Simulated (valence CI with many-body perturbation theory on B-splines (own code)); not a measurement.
Results of a calculation; reference values are marked as such.
## Fr XV: input, log and results

Level of theory: configuration interaction combined with many-body perturbation theory (CI+MBPT): five valence electrons over a frozen Dirac-Fock core [Xe] 4f14, radial functions for each j: 6 s, 6 p, 5 d, 5 f, 1 g, with the two-electron term Σ2, the three-electron term Σ3, Breit, model QED; selected single and double excitations, second order for the rest, scaled by the run's own slope (own B-spline code, finite nucleus).

Command, and the settings that its task file holds:

```sh
python run_cv.py task.json out
```

```
atom Fr  Z=87  mass_number=223  rms_radius_fm=5.6951
core [Xe] 4f14
valence 5d5
avg = 1
basis = S
breit = 1
cap = 10000
capref = 1200
cscale = 1
de = 0.0
dress = 0
eps = 2e-08
extrap = 1
h = 0.27
hh = 1
l2 = 3
lcore = 6
maxit = 60
n2 = 5
natural = 1
nlev = 21
nno = [3, 3, 3, 3, 1]
nroot = 26
nsp = [3, 3, 2, 2, 0]
pt2 = 1
qed = 1
rpa = 1
s1 = 0
s2 = 1
s3 = 1
screen = 1
tol = 2e-05
whole = 1
```

It took 2.5 min on 1 thread of Intel(R) Xeon(R) Platinum 8175M CPU @ 2.50GHz (Skylake/Cascade Lake), with other jobs on the host.

Log. The first blocks belong to the next ion, which gives the ionisation energy. Fields: 2J, parity (1 odd), roots, reference size, generating configurations, candidates as configurations/state functions, variational space P, stored matrix elements, Davidson steps; e2 is the range of second-order energies in hartree. The first line gives the box (bohr), its intervals, the orbitals and the steps of their self-consistent field. Window is the range of levels sought, series limit the energy at which the first omitted orbital would enter, core excitation an estimate of the first excitation out of the core, left out the lowest levels not solved, and shifts from estimates the range by which levels moved from their first estimate, all in cm⁻¹.

```
rmax 12.0 intervals 62 orbitals 40 references ['5d5', '5d4 6s', '5d4 6p', '5d4 5f'] scf 6 t 2.8
2J=0 par=0 roots 2 ref 7 generators 4 cand 1152/2061 P 577/1000 nnz 0 it 0
2J=0 par=0 roots 2 ref 7 generators 14 cand 5881/13622 P 1257/2486 nnz 0 it 5
   second order: generators 27 cand 9977/23679 e2 -0.00002 -0.00001
reference levels 626, estimated 34, window 121608 1/cm; series limit 1316837, core excitation 625990
2J=5 par=0 roots 7 ref 24 generators 13 cand 5712/162531 P 291/3491 nnz 2.9e+06 it 5
2J=5 par=0 roots 7 ref 24 generators 26 cand 12798/393302 P 764/9977 nnz 2e+07 it 8
   second order: generators 54 cand 21046/730078 e2 -0.00136 -0.00054
2J=7 par=0 roots 6 ref 20 generators 9 cand 5704/176683 P 241/3500 nnz 3.2e+06 it 5
2J=7 par=0 roots 6 ref 20 generators 20 cand 10575/350908 P 676/9995 nnz 2.2e+07 it 7
   second order: generators 45 cand 21450/827632 e2 -0.00127 -0.00079
2J=3 par=0 roots 5 ref 19 generators 10 cand 5694/124661 P 329/3504 nnz 3e+06 it 5
2J=3 par=0 roots 5 ref 19 generators 18 cand 10542/239956 P 924/9999 nnz 2e+07 it 8
   second order: generators 51 cand 19949/518719 e2 -0.00066 -0.00048
2J=11 par=0 roots 3 ref 7 generators 8 cand 5476/145015 P 326/3494 nnz 3e+06 it 4
2J=11 par=0 roots 3 ref 7 generators 17 cand 9434/300183 P 887/9998 nnz 2.1e+07 it 6
   second order: generators 37 cand 19610/668776 e2 -0.00038 -0.00035
2J=9 par=0 roots 4 ref 14 generators 7 cand 5624/168998 P 277/3499 nnz 3.1e+06 it 4
2J=9 par=0 roots 4 ref 14 generators 15 cand 7573/234175 P 750/9995 nnz 2.2e+07 it 6
   second order: generators 37 cand 18706/702454 e2 -0.00088 -0.00061
2J=1 par=0 roots 3 ref 13 generators 7 cand 5476/66806 P 536/3515 nnz 2.8e+06 it 5
2J=1 par=0 roots 3 ref 13 generators 17 cand 8249/93661 P 1468/9994 nnz 1.4e+07 it 8
   second order: generators 35 cand 18038/267247 e2 -0.00020 -0.00013
2J=13 par=0 roots 1 ref 3 generators 2 cand 3013/78521 P 367/3467 nnz 3.6e+06 it 3
2J=13 par=0 roots 1 ref 3 generators 7 cand 6476/157355 P 928/9367 nnz 1.7e+07 it 5
   second order: generators 17 cand 13249/389019 e2 -0.00014 -0.00014
left out: unestimated 188124, estimated 160302, shifts from estimates -88 to 56
operators 9.3
```

The Davidson iterations converged. The settings are bad on purpose, so the numbers may not be properties of the ion.

No measured spectrum was set against this ion. As an estimate, terms of the open shell hold to 2 to 4 % of their energy, and close levels can change places. Only levels of the ground parity were solved; by the run's estimate the other parity begins above the list, which can be wrong where configurations are misplaced.

| Item | Value |
| --- | --- |
| Valence energy | -63.85796 hartree |
| Ionisation energy | 292.23 eV (NIST: 293 ± 3 eV (theoretical)) |
| Reference configurations for the orbitals | 5d5, 5d4 6s, 5d4 6p, 5d4 5f |
| Radial orbitals | 40 |
| Box radius | 12.02 bohr |
| Largest variational space | 9999 |
| Lowest levels | (5d3/2^4 5d5/2) J=5/2 0.0, (5d3/2^3 5d5/2^2) J=5/2 [a] 31787, (5d3/2^3 5d5/2^2) J=7/2 [a] 49749, (5d3/2^3 5d5/2^2) J=3/2 [a] 51502, (5d3/2^3 5d5/2^2) J=11/2 53742, (5d3/2^3 5d5/2^2) J=9/2 58358, (5d3/2^3 5d5/2^2) J=5/2 [b] 60642, (5d3/2^3 5d5/2^2) J=1/2 63687, (5d3/2^3 5d5/2^2) J=7/2 [b] 70007, (5d3/2^2 5d5/2^3) J=5/2 [a] 81976, (5d3/2^3 5d5/2^2) J=3/2 [b] 86813, (5d3/2^2 5d5/2^3) J=7/2 [a] 90574, (5d3/2^2 5d5/2^3) J=11/2 93487, (5d3/2^2 5d5/2^3) J=9/2 [a] 96129 cm⁻¹ |

Levels are named by their leading jj configuration (3d3/2^4 stands for four electrons in 3d with j = 3/2), which in mixed levels can hold well under half, so a name can repeat and another be missing. Letters in brackets count levels of one name in rising energy.
